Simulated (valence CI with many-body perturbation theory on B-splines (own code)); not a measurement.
The numbers below are computed, except where a source is named.
**Cm LXXV in three bases**

Method: valence CI with perturbative core correlation (CI+MBPT): four valence electrons over a frozen Dirac-Fock core [Ar], radial functions for each j: 7 s, 7 p, 8 d, 6 f, 4 g, 1 h, with the one-electron correlation potential Σ1 (screened to all orders), the two-electron term Σ2, the three-electron term Σ3, Breit, model QED; selected single and double excitations, second order for the rest, scaled by the run's own slope (own B-spline code, finite nucleus).

No measured spectrum was set against this ion. As an estimate, large intervals hold to a few tenths of a per cent, small ones and those within an open d or f shell to about a per cent. The list stops below the first excitations out of the core. Only levels of the ground parity were solved; by the run's estimate the other parity begins above the list, which can be wrong where configurations are misplaced.

The reference run has the lowest level (3d3/2^4) J=0 and an ionisation energy of 9627.34 eV. Its largest variational space holds 14599 state functions.

Levels are named by their leading jj configuration (3d3/2^4 stands for four electrons in 3d with j = 3/2), which in mixed levels can hold well under half, so a name can repeat and another be missing.

Changed runs:
A. basis 6 s, 6 p, 5 d, 5 f, 1 g
B. basis 5 s, 5 p, 4 d, 4 f

Excitation energies of the reference run in cm⁻¹, and shifts in cm⁻¹:

```json
{"Level": "(3d3/2^3 3d5/2) J=1", "Reference": "1898020", "A": "-243", "B": "-413"}
{"Level": "(3d3/2^3 3d5/2) J=4", "Reference": "2014920", "A": "+51", "B": "+343"}
{"Level": "(3d3/2^3 3d5/2) J=2", "Reference": "2077150", "A": "-8.1", "B": "+518"}
{"Level": "(3d3/2^3 3d5/2) J=3", "Reference": "2109060", "A": "+15", "B": "+567"}
{"Level": "Ionisation energy (eV)", "Reference": "9627.34", "A": "-0.08", "B": "-0.13"}
```

Time and hardware: 3 timed runs behind this took 12 to 18 s of wall time each, on one thread of Arm Neoverse V2. The hosts were shared, so the times are rough.
